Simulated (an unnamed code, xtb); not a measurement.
A geometry optimisation of CH5F3Si2 with r2SCAN-D4/def2-SVP

The starting geometry of this gas-phase singlet has its atoms placed at random.

```yaml
atoms:
  - { symbol: C, position_ang: [0.3620, -1.4626, 0.8979] }
  - { symbol: F, position_ang: [-0.4460, 0.2169, -1.5949] }
  - { symbol: F, position_ang: [2.2244, 1.1531, 0.1320] }
  - { symbol: F, position_ang: [-0.5834, -0.0349, 2.3371] }
  - { symbol: Si, position_ang: [1.0996, -0.4039, -1.6134] }
  - { symbol: Si, position_ang: [-0.0706, 0.6757, 0.0661] }
  - { symbol: H, position_ang: [-0.6642, -0.5603, -2.3108] }
  - { symbol: H, position_ang: [1.0366, 0.7403, -2.2045] }
  - { symbol: H, position_ang: [-1.3185, 1.1219, -0.5402] }
  - { symbol: H, position_ang: [0.9819, -0.0126, -0.2846] }
  - { symbol: H, position_ang: [-0.9348, -1.3570, 1.2617] }
```

Problem. One run relaxed it with r2SCAN-D4/def2-SVP. What is a likely outcome?

Solution. It loosens into CH4F2Si2 + FH, which stay close as a complex. Distances that change by over a tenth: F2–H7 (1.08 → 0.93 Å), Si5–H8 (1.29 → 1.53 Å). Contacts that open: F2–Si5 (1.67 → 2.27 Å), F2–Si6 (1.76 → 3.37 Å), Si5–Si6 (2.31 → 3.20 Å), Si5–H10 (1.39 → 2.43 Å), Si6–H10 (1.31 → 2.38 Å). Contacts that close: C1–Si5 (2.82 → 1.92 Å), C1–Si6 (2.33 → 1.84 Å), C1–H10 (1.97 → 1.11 Å), C1–H11 (1.35 → 1.10 Å), F3–Si6 (2.35 → 1.62 Å), F4–Si6 (2.43 → 1.62 Å).

The energy falls by 22.48 eV over 29 steps:

```json
{"step": "1", "E − E(last) (eV)": "22.484"}
{"step": "4", "E − E(last) (eV)": "9.448"}
{"step": "7", "E − E(last) (eV)": "6.287"}
{"step": "10", "E − E(last) (eV)": "5.733"}
{"step": "13", "E − E(last) (eV)": "4.582"}
{"step": "17", "E − E(last) (eV)": "1.610"}
{"step": "20", "E − E(last) (eV)": "0.152"}
{"step": "23", "E − E(last) (eV)": "0.006"}
{"step": "26", "E − E(last) (eV)": "0.000"}
{"step": "29", "E − E(last) (eV)": "0.000"}
```

Final geometry (Å):

```xyz
11

C     0.5567   -0.8539    0.0790
F    -1.1857    0.0093   -2.2439
F     1.3821    1.6918    0.9443
F    -0.5398    0.5940    2.2929
Si    0.8504   -0.8913   -1.8196
Si    0.0580    0.7710    0.7948
H    -1.4320   -0.5656   -2.9386
H     1.4472    0.5184   -1.8934
H    -0.9442    1.5416    0.0244
H     1.5711   -1.0471    0.4914
H    -0.0770   -1.6917    0.4150
```

From the same start GFN2-xTB ends elsewhere, in pieces: CH2F2Si + FH3Si.

From so rough a start the end depends on the optimiser's path, so another program may land elsewhere. No frequencies were run, so the end isn't proven a minimum. Run with the unnamed code, 43 s on 2 threads of Intel(R) Xeon(R) 6975P-C (Granite Rapids), on a shared host.
